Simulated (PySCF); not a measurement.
This PySCF input asks for the NMR shieldings of SMILES C(C)#C[C@H]1CN[SiH2]N1, C5H10N2Si; the geometry comes from GFN2-xTB.

```python
import basis_set_exchange as bse
import numpy as np
from pyscf import gto, dft
from pyscf.prop import nmr

atoms = """
C     3.355916    0.424313    0.227376
C     2.023602   -0.047623   -0.084350
C     0.928082   -0.469927   -0.327264
C    -0.429445   -0.880316   -0.659260
C    -1.239404   -1.178067    0.612091
N    -1.772973    0.089361    1.052986
Si   -2.000582    1.190494   -0.247589
N    -1.162000    0.167419   -1.350724
H     3.983617    0.391499   -0.663124
H     3.309670    1.450802    0.590277
H     3.803498   -0.202807    0.998227
H    -0.380813   -1.776550   -1.296291
H    -0.596262   -1.612980    1.385057
H    -2.034978   -1.899024    0.375374
H    -2.373376    0.024377    1.856675
H    -1.390053    2.462139    0.148253
H    -3.351154    1.359628   -0.793605
H    -0.682104    0.513580   -2.164940
"""
names = dict.fromkeys(["C", "N", "Si", "H"], "pcSseg-1")
basis = {el: gto.basis.parse(bse.get_basis(n, elements=[el], fmt="nwchem")) for el, n in names.items()}
mol = gto.M(atom=atoms, basis=basis, charge=0, verbose=0)
mf = dft.RKS(mol, xc="PBE0")
mf.grids.level = 2
mf.grids.alignment = dft.numint.BLKSIZE   # the property module wants whole blocks of grid points
mf.conv_tol = 1e-9
mf.kernel()

calc = nmr.RKS(mf)   # GIAO
C = mf.mo_coeff
Co = C[:, mf.mo_occ > 0]
resp = mf.gen_response(singlet=True, hermi=2)
def vind(x):   # induced exchange potential for any number of trial vectors
    d = np.einsum("pi,xij,qj->xpq", C, 2 * x.reshape(-1, C.shape[1], Co.shape[1]), Co, optimize=True)
    return np.einsum("xpq,pi,qj->xij", resp(d - d.transpose(0, 2, 1)), C, Co, optimize=True).ravel()
mo1, _ = nmr.rhf.solve_mo1(calc, with_cphf=vind)
sigma = calc.kernel(mo1)
for i, s in enumerate(sigma):   # ppm
    print("%2d %-2s %9.2f" % (i, mol.atom_pure_symbol(i), np.trace(s) / 3))
```

Question: What does it print?

Answer: 
```
 0 C     182.19
 1 C     102.61
 2 C      96.50
 3 C     138.79
 4 C     132.90
 5 N     250.85
 6 Si    375.51
 7 N     226.08
 8 H      29.75
 9 H      29.71
10 H      29.72
11 H      27.48
12 H      28.18
13 H      28.14
14 H      31.94
15 H      26.34
16 H      26.46
17 H      31.47
```

These numbers come from an equivalent density-fitted implementation of the same equations, which agrees with the script to about 0.01 ppm for H and up to a few tenths of a ppm for heavy atoms, so last digits may differ.

Question: Turn these shieldings into chemical shifts. Chemical shifts δ = σref − σ; TMS for 13C (186.93 ppm), 29Si (349.16 ppm), 1H (31.72 ppm); 15N (267.73 ppm) against NH3, all at this level.

Answer: Averaging equivalent atoms: C 2: 90.4; C 1: 84.3; C 4: 54.0; C 3: 48.1; C 0: 4.7; N 7: 41.6; N 5: 16.9; Si 6: -26.4; H 15: 5.37; H 16: 5.25; H 11: 4.24; H 13: 3.58; H 12: 3.54; H 8/9/10: 1.99; H 17: 0.24; H 14: -0.22 ppm. Experimental scales use liquid or dissolved standards, which lie at an offset from isolated NH3 (liquid NH3: subtract about 20 ppm).

Size and cost of the density-fitted run: 193 basis functions, 57 s wall time on 1 thread of an Arm Neoverse N1, shared host; peak memory 0.85 GiB.
